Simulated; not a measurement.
Reactions of C$_{2}$H$_{3}$BrF$_{2}$ (`FCC(F)Br`).

Program: an electronic-structure code. Geometries: PBE0-D4/def2-TZVP. ΔE: electronic, gas phase. CBS: MP2 limit from def2 TZ/QZ plus the TZ coupled-cluster correction, frozen cores. This one scheme is used for every species. DFT in def2-TZVPP. def2 core potentials past Kr. For Br, Sn outer-core shells are correlated without core-valence functions, which leaves a few kJ/mol of doubt a bond. Scalar relativity is left out up to krypton. One conformer a species, not always the lowest.

```csv
reaction,CCSD(T)/CBS(def2) (kcal/mol)
`FCC(F)Br` + `CCCl` → `CC(Cl)CF` + `FCBr`,?
`FCC(F)Br` + `[NH2][SnH3]` → `FC[NH][SnH3]` + `FCBr`,0.9
`FCC(F)Br` + `OC(F)F` → `FCC(F)OC(F)F` + HBr,-0.3
`FCC(F)Br` + H–F → `FC(F)Br` + `CF`,9.0
```

Task: Fill in the missing values. (Best estimate.)

Result: The calculation gave: `FCC(F)Br` + `CCCl` → `CC(Cl)CF` + `FCBr`: -0.9 kcal/mol.

Largest T1 diagnostic: 0.013, for `FC[NH][SnH3]`.

Wall-clock times of runs on species here: PBE0-D4/def2-TZVP vibrational analysis (9 runs), 1.2 s to 3.9 min each. They ran on 2 to 4 threads of various AMD EPYC and Arm Neoverse processors (where recorded). Some shared hosts; development build.
